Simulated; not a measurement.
Program: an electronic-structure code. Geometries: PBE0-D4/def2-TZVP. ΔE: electronic, gas phase. CCSD(T)/CBS adds triple-zeta CCSD(T) − MP2 to the extrapolated MP2 energy (def2 sets, frozen cores). This one scheme is used for every species. DFT in def2-TZVPP. For Se outer-core shells are correlated without core-valence functions, which leaves a few kJ/mol of doubt a bond. Scalar relativity is left out up to krypton. Each species was taken in one conformer, which may not be the lowest.

Consider the substitution at a C–S bond: `OC(F)([SiH3])S` + H₂Se → `OC(F)([SiH3])[SeH]` + H₂S.

`OC(F)([SiH3])S`:

```xyz
10

O     0.077    1.590    0.699
C     0.328    0.487   -0.067
F     0.561    0.865   -1.382
Si   -1.174   -0.701   -0.007
S     1.849   -0.328    0.556
H     0.877    2.133    0.743
H    -2.370   -0.018   -0.559
H    -0.823   -1.880   -0.835
H    -1.394   -1.096    1.404
H     2.069   -1.053   -0.552
```

H₂Se:

```xyz
3

Se   -0.392    0.450    0.335
H    -0.656   -0.781   -0.418
H     1.048    0.331    0.083
```

`OC(F)([SiH3])[SeH]`:

Z-matrix (Å, degrees):
```
C
F 1 1.386
Si 1 1.913 2 108.5
O 1 1.376 2 109.5 3 126.2
Se 1 1.971 2 109.3 3 -120.7
H 3 1.481 1 108.7 2 -179.5
H 3 1.491 1 107.5 2 61.9
H 3 1.482 1 109.2 2 -57.7
H 4 0.964 1 109.1 2 -71.6
H 5 1.468 1 92.8 2 56.8
```

H₂S:

```xyz
3

S    -0.189    0.462   -0.367
H     1.001    0.103    0.137
H    -0.812   -0.565    0.230
```

```json
{"level": "PBE0", "ΔE (kcal/mol)": "2.7"}
{"level": "CCSD(T)/def2-TZVPP", "ΔE (kcal/mol)": "1.6"}
```

(1) What does CCSD(T)/CBS give? (Estimate.)

Largest T1 diagnostic among the species: 0.013.

Results:

(1) Computed: +1.8 kcal/mol. The listed levels differ from it by 0.9, -0.2 kcal/mol.

In def2-TZVPP, CCSD(T) changes the Hartree–Fock value by −2.1 kcal/mol (the triples alone add −0.1 kcal/mol) and MP2 changes it by −2.5 kcal/mol.

CCSD(T)/CBS has its own doubt, a few kJ/mol and more with outer-core shells, so smaller differences from it don't rank the levels.

Wall times of runs on species here (3 to 10 atoms): PBE0-D4/def2-TZVPP single point (4 runs), 0.25 to 3.8 s each; PBE0-D4/def2-TZVP vibrational analysis (3 runs), 2.9 s to 2.7 min each; PBE0-D4/def2-TZVP relaxation (4 runs), 0.6 to 42 s each; CCSD(T)/def2-TZVPP single point (4 runs), 0.3 s to 3.1 min each. They ran on 2 to 4 threads of various AMD EPYC and Arm Neoverse processors (where recorded). Some hosts were shared, and the program was a development build.
